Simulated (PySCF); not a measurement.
C2H5BF2O, SMILES B(CO)(CF)F. Atoms are numbered in the order given.

```xyz
11

O     -2.3505     0.0535     0.1746
C     -1.1093     0.0537    -0.4983
B      0.1662     0.0310     0.4020
F      0.0316     0.1899     1.7245
C      1.6229    -0.1180    -0.1674
F      1.6150    -0.2560    -1.5500
H     -2.2327     0.5328     1.0048
H     -0.9946     0.9194    -1.1970
H     -1.0712    -0.8182    -1.1796
H      2.2431     0.7592     0.1060
H      2.1277    -0.9962     0.2830
```

The structure is a stationary point at r2SCAN-D4/def2-SVP. This is a generated structure with no PubChem entry under its InChIKey; it may be hypothetical. Other conformers were not sampled.

Level of theory: PBE/def2-TZVP (PySCF).

ESP charges are fitted to the potential on shells at 1.4 to 2.0 van der Waals radii. Atomic charges (e):

```csv
atom,ESP fit,meta-Löwdin,Löwdin
O1,-0.60,-0.51,-0.01
C2,?,-0.14,-0.31
B3,?,0.40,-0.68
F4,?,-0.27,0.35
C5,-0.10,-0.06,-0.28
F6,-0.23,-0.31,0.11
H7,0.39,0.33,0.18
H8,0.03,0.13,0.16
H9,0.08,0.15,0.17
H10,?,0.13,0.15
H11,?,0.14,0.15
```

Some entries are withheld; supply them. (The exact figures need the calculation; the answer reports its results.)


- C2, ESP fit: 0.11
- B3, ESP fit: 0.36
- F4, ESP fit: -0.26
- H10, ESP fit: 0.11
- H11, ESP fit: 0.11

Computed Mayer and Wiberg (Löwdin basis) orders of the bonds:
```
bond    Mayer  Wiberg
------  -----  ------
O1–C2    1.05    1.59
C2–B3    1.10    1.27
B3–F4    1.24    2.05
B3–C5    1.02    1.24
C5–F6    0.99    1.63
O1–H7    0.90    1.01
C2–H8    0.89    0.80
C2–H9    0.92    0.81
C5–H10   0.92    0.84
C5–H11   0.92    0.84
```
